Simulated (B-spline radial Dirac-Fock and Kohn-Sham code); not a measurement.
# Md⁺: non-radiative channels of the M2 vacancy

System: Md⁺, configuration [Rn] 5f13 6d1 (not the ground configuration).

Calculated with a B-spline atomic structure program, using one-electron (LDA, Dirac) transition rates at Dirac-Fock energies. Kinetic energies are configuration averages from the vacuum level; the two-hole energies are estimated from single-hole states.

```csv
transition,kinetic energy (eV),width (meV),share (%)
M2-M4N1,25.11,821,4.9
M2-M4N2,228.5,860,5.2
M2-M3N4,279.7,203,1.2
M2-M3N5,351.9,338,2.0
M2-M5N2,500.7,967,5.8
M2-M4N3,632.3,414,2.5
M2-M3N6,–,459,2.8
M2-M3N7,–,349,2.1
M2-M4N4,951.2,274,1.6
M2-M4N5,1020.9,555,3.3
M2-M4N6,–,2670,16.0
M2-M4N7,–,4250,25.5
M2-M4O1,1607.3,216,1.3
M2-M4O6,2085.9,224,1.3
M2-M4O7,2088.3,364,2.2
M2-N2N5,4095.0,258,1.5
```

A dash stands for an energy that rests on an unreliable hole state.

Coster-Kronig rates are the weakest part of this model and often come out 1.5 to 2.5 times too large. The listed channels hold 79 % of the non-radiative rate. Summed by principal shells, of 16.7 eV in all: MMN 76.3 %, MMO 11.1 %, MNN 8.5 %, MNO 2.8 %, MMP 0.8 %, MNP 0.3 %.
